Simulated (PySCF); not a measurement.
The numbers are results of PBE0-D4/def2-TZVP run with PySCF, not measurements. Gas-phase values, no solvent. One relaxed conformer stands for a flexible species; it need not be the lowest. Delta-SCF ions had no search for a lower state. Excitations are Tamm–Dancoff values on a coarser integration grid. The basis has no diffuse functions, so Rydberg states are missing or too high.

Reference species (SMILES): `BC(C(=C)N)=C` (neutral, multiplicity 1).

- brightest of the four lowest singlets (TDA) = 5.21 eV
- vertical ionisation energy (Delta-SCF) = 8.10 eV
- S1–T1 gap (TDA) = 0.92 eV
- HOMO–LUMO gap = 4.16 eV

After one change: the brightest of the four lowest singlets (TDA) falls by 0.80 eV; the vertical ionisation energy (Delta-SCF) falls by 0.27 eV; the S1–T1 gap (TDA) rises by 1.21 eV; the HOMO–LUMO gap rises by 0.14 eV.

### Question
What was changed between the two runs? The new species is one of these.
A) `B/C(C=C)=C\N`
B) `B/C=C/C=C\N`
C) `B/C=C/C=C/N`
D) `B/C=C/C(=C)N`

### Answer
B, `B/C=C/C=C\N`
